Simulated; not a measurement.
Reaction (ligand exchange at the Si–C bond): `FC(F)[SiH2][SiH3]` + `O[SiH2]F` → `F[SiH2]O[SiH2][SiH3]` + `FCF`

Calculated with an electronic-structure code (gas phase, PBE0-D4/def2-TZVP geometries, no zero-point term in ΔE). CBS: MP2 limit from def2 TZ/QZ plus the TZ coupled-cluster correction, frozen cores. This one scheme is used for every species. Functionals use def2-TZVPP. B3LYP here is the variant with VWN-RPA as its local correlation; programs differ in this. One conformer a species, not always the lowest.

`FC(F)[SiH2][SiH3]`:

Z-matrix (Å, degrees):
```
C
F 1 1.367
Si 1 1.925 2 110.1
F 1 1.367 2 107.2 3 119.7
H 1 1.096 2 107.2 3 -125.4
Si 3 2.339 1 109.4 2 59.0
H 3 1.487 1 107.0 2 -179.4
H 3 1.487 1 107.0 2 -62.7
H 6 1.485 3 109.9 1 60.1
H 6 1.487 3 109.0 1 179.7
H 6 1.485 3 109.9 1 -60.8
```

`O[SiH2]F`:

```xyz
6

O     1.261   -0.159   -0.071
Si   -0.368   -0.133   -0.043
F    -0.937    1.027   -0.981
H     1.746    0.542    0.367
H    -0.814   -1.428   -0.589
H    -0.887    0.151    1.316
```

`F[SiH2]O[SiH2][SiH3]`:

```xyz
12

F     1.450    1.085   -2.397
Si    1.585    1.268   -0.819
O     0.114    1.331   -0.151
Si   -1.226    0.484    0.296
Si   -0.706   -1.761    0.736
H     2.275    2.550   -0.572
H     2.331    0.094   -0.311
H    -2.237    0.572   -0.791
H    -1.784    1.135    1.510
H     0.271   -1.867    1.853
H    -1.951   -2.483    1.115
H    -0.122   -2.408   -0.471
```

`FCF`:

```xyz
5

F     1.207   -0.496    0.108
C    -0.055   -0.018    0.046
F    -0.143    0.834   -1.000
H    -0.740   -0.853   -0.122
H    -0.269    0.533    0.967
```

Question: Is it downhill or uphill in electronic energy at CCSD(T)/CBS, and by how much? (Estimate.)

Answer: the program gave: Downhill: ΔE = -30.6 kcal/mol.

Question: What do these levels give: PBE-D4, r2SCAN-D4, PBE0-D4, B3LYP-D4, ωB97X-V, B2PLYP, PBE0, HF/def2-TZVPP, MP2/def2-TZVPP, HF/def2-QZVPP, HF/CBS(def2), CCSD/CBS(def2)? (Best estimate.)

Answer: the program gave: PBE-D4 -26.2, r2SCAN-D4 -29.2, PBE0-D4 -28.6, B3LYP-D4 -30.7, ωB97X-V -29.6, B2PLYP -30.9, PBE0 -28.1, HF/def2-TZVPP -36.3, MP2/def2-TZVPP -31.8, HF/def2-QZVPP -36.9, HF/CBS(def2) -37.0, CCSD/CBS(def2) -31.4 kcal/mol.

Largest T1 diagnostic among the species: 0.013.

In def2-TZVPP, CCSD(T) changes the Hartree–Fock value by +5.5 kcal/mol (the triples alone add +0.8 kcal/mol) and MP2 changes it by +4.6 kcal/mol. The D4 term adds −0.8 kcal/mol with B3LYP and −0.5 kcal/mol with PBE0; it sums over pairs of atoms, weighted by their polarisabilities, and B3LYP, whose exchange is more repulsive, gets the larger term. From PBE to PBE0 (25 % exact exchange), in def2-TZVPP and without D4, ΔE moves by −2.4 kcal/mol.

Wall times of runs on species here (5 to 12 atoms): PBE-D4/def2-TZVPP single point (4 runs), 0.5 to 2.6 s each; r2SCAN-D4/def2-TZVPP single point (4 runs), 0.9 to 5.5 s each; wB97X-V/def2-TZVPP single point (4 runs), 1.4 to 8.5 s each; MP2/def2-QZVPP single point (3 runs), 7.5 to 21 s each; PBE0-D4/def2-TZVP relaxation (4 runs), 2.4 to 47 s each; CCSD(T)/def2-TZVPP single point (4 runs), 2.5 s to 2.9 min each. They ran on 2 to 4 threads of Arm Neoverse V1 or Intel Xeon Platinum 8559C (where recorded). Some hosts were shared, and the program was a development build.
